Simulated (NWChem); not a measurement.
```tsv
	SMILES	formula	geometry optimised at
A	C[O][GeH2][Cl]	CH5ClGeO	B3LYP/6-31G* (spherical d)
B	[BeH][O][SiH3]	BeSiH4O	B3LYP/6-31G* (spherical d)
C	Cl[Si]Br	SiBrCl, singlet	B3LYP/6-31G* (spherical d)
D	CN[Si@H](O)F	CH6FNOSi	PBE0/def2-SVP
```

Problem. Rank by dipole moment, lowest first, as NWChem gives it at Hartree-Fock/6-311G**. Flexible species stand in one conformer each, which need not be the lowest.

Solution. B (0.47 D), D (0.94 D), C (1.80 D), A (2.21 D)
